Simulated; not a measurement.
Reaction (formal exchange of groups at a Ge–F bond): `[CH3][GeH]([F])[SH]` + `CC(C)(C)N` → `[CH3][GeH]([NH2])[SH]` + `CC(C)(C)F`

Gas-phase electronic energies from the program, PBE0-D4/def2-TZVP geometries. CBS: MP2 limit from def2 TZ/QZ plus the TZ coupled-cluster correction, frozen cores. For Ge outer-core shells are correlated without core-valence functions, which leaves a few kJ/mol of doubt a bond. Scalar relativity is left out up to krypton. One conformer a species, not always the lowest.

```json
{"species": "`[CH3][GeH]([F])[SH]`", "CCSD(T)/CBS(def2) energy (Eh)": "-2614.81526"}
{"species": "`CC(C)(C)N`", "CCSD(T)/CBS(def2) energy (Eh)": "-213.54812"}
{"species": "`[CH3][GeH]([NH2])[SH]`", "CCSD(T)/CBS(def2) energy (Eh)": "-2570.90568"}
{"species": "`CC(C)(C)F`", "CCSD(T)/CBS(def2) energy (Eh)": "-257.43757"}
```

Question: Work out ΔE.

Answer: ΔE = (-2570.90568) + (-257.43757) − (-2614.81526) − (-213.54812) = 0.02013 Eh = +12.6 kcal/mol.

Largest T1 diagnostic among the species: 0.011.

In def2-TZVPP, CCSD(T) changes the Hartree–Fock value by +1.6 kcal/mol (the triples alone add +0.3 kcal/mol) and MP2 changes it by +3.0 kcal/mol.

Wall times of runs on species here (9 to 16 atoms): PBE0-D4/def2-TZVPP single point (4 runs), 1.6 to 6.5 s each; CCSD(T)/def2-TZVPP single point (4 runs), 47 s to 10 min each. They ran on 4 threads of various AMD EPYC, Arm Neoverse and Intel Xeon processors (where recorded). Some hosts were shared, and the program was a development build.
